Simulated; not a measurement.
Consider the substitution at a C–C bond: `C[CH2][GaH][CH3]` + `[OH][Zr]([F])([F])[Br]` → `C[O][Zr]([F])([F])[Br]` + `[CH3][GaH][CH3]`.

Isolated molecules relaxed with PBE0-D4/def2-TZVP; ΔE leaves out vibrations. CCSD(T)/CBS adds triple-zeta CCSD(T) − MP2 to the extrapolated MP2 energy (def2 sets, frozen cores). DFT in def2-TZVPP. B3LYP here is the variant with VWN-RPA as its local correlation; programs differ in this. HSE06 is defined as in plane-wave codes. def2 core potentials past Kr. For Br, Ga, Zr outer-core shells are correlated without core-valence functions, which leaves a few kJ/mol of doubt a bond. Scalar relativity is left out up to krypton. One conformer a species, not always the lowest.

| level | ΔE (kJ/mol) | difference from CCSD(T)/CBS |
| --- | --- | --- |
| LDA (SPW92) | 27.3 | -2.5 |
| PBE-D4 | 24.4 | -5.4 |
| revPBE-D4 | 26.1 | -3.7 |
| BLYP-D4 | 19.4 | -10.4 |
| r2SCAN-D4 | 24.1 | -5.7 |
| B97M-V | 22.9 | -6.9 |
| PBE0-D4 | 26.4 | -3.4 |
| B3LYP-D4 | 21.0 | -8.8 |
| r2SCANh-D4 | 25.1 | -4.7 |
| r2SCAN0-D4 | 26.4 | -3.4 |
| HSE06-D4 | 26.1 | -3.7 |
| BHLYP-D4 | 21.8 | -8.0 |
| CAM-B3LYP-D4 | 21.8 | -8.0 |
| ωB97X-V | 24.6 | -5.2 |
| ωB97M-V | 27.5 | -2.3 |
| B2PLYP | 20.3 | -9.5 |
| PBE-QIDH | 26.6 | -3.2 |
| PBE | 22.2 | -7.6 |
| revPBE | 19.6 | -10.2 |
| BLYP | 14.6 | -15.2 |
| r2SCAN | 23.7 | -6.1 |
| PBE0 | 24.7 | -5.1 |
| r2SCANh | 24.6 | -5.2 |
| HSE06 | 24.5 | -5.3 |
| BHLYP | 19.4 | -10.4 |
| LC-ωPBE | 27.1 | -2.7 |
| RPA@PBE/def2-TZVPP | 20.4 | -9.4 |
| HF/def2-SVP | 11.8 | -18.0 |
| CCSD/def2-SVP | 19.7 | -10.1 |
| CCSD(T)/def2-SVP | 19.3 | -10.5 |
| HF/def2-TZVPP | 15.9 | -13.9 |
| MP2/def2-TZVPP | 27.7 | -2.1 |
| SCS-MP2/def2-TZVPP | 23.5 | -6.3 |
| CCSD/def2-TZVPP | 24.5 | -5.3 |
| CCSD(T)/def2-TZVPP | 24.2 | -5.6 |
| HF/def2-QZVPP | 15.6 | -14.2 |
| MP2/def2-QZVPP | 30.8 | 1.0 |
| SCS-MP2/def2-QZVPP | 26.5 | -3.3 |
| HF/CBS(def2) | 15.5 | -14.3 |
| CCSD/CBS(def2) | 30.1 | 0.3 |
| CCSD(T)/CBS | 29.8 | 0 |

Largest T1 diagnostic among the species: 0.015.

Leaving LDA and LC-ωPBE aside and taking each functional with its dispersion term where it has one, the values spread over 8.0 kJ/mol, from BLYP-D4 to ωB97M-V. LDA lies +5.1 kJ/mol from PBE without D4. From BLYP to BHLYP (50 % exact exchange), in def2-TZVPP and without D4, ΔE moves by +4.9 kJ/mol. At CCSD(T), def2-SVP lies −10.5 kJ/mol from the extrapolated value and def2-TZVPP −5.6 kJ/mol.

CCSD(T)/CBS has its own doubt, a few kJ/mol and more with outer-core shells, so smaller differences from it don't rank the levels.

Wall times of runs on species here (6 to 13 atoms): revPBE-D4/def2-TZVPP single point (4 runs), 1.2 to 7.5 s each on 2 to 4 threads; PBE0-D4/def2-TZVPP single point (4 runs), 1.9 to 10 s each on 2 to 4 threads; r2SCAN0-D4/def2-TZVPP single point (4 runs), 3 to 13 s each on 2 to 4 threads; CCSD(T)/def2-SVP single point (4 runs), 2 to 8 s each on 2 to 4 threads, plus one NVIDIA H100 GPU for one of the runs; wB97M-V/def2-TZVPP single point (4 runs), 7 to 25 s each on 2 to 4 threads; PBE0-D4/def2-TZVP vibrational analysis (4 runs), 64 s to 2.6 min each on 2 to 4 threads, plus one NVIDIA H100 GPU for one of the runs. The processor was Intel Xeon Platinum 8488C (where recorded). Some hosts and some GPUs were shared, and the program was a development build.
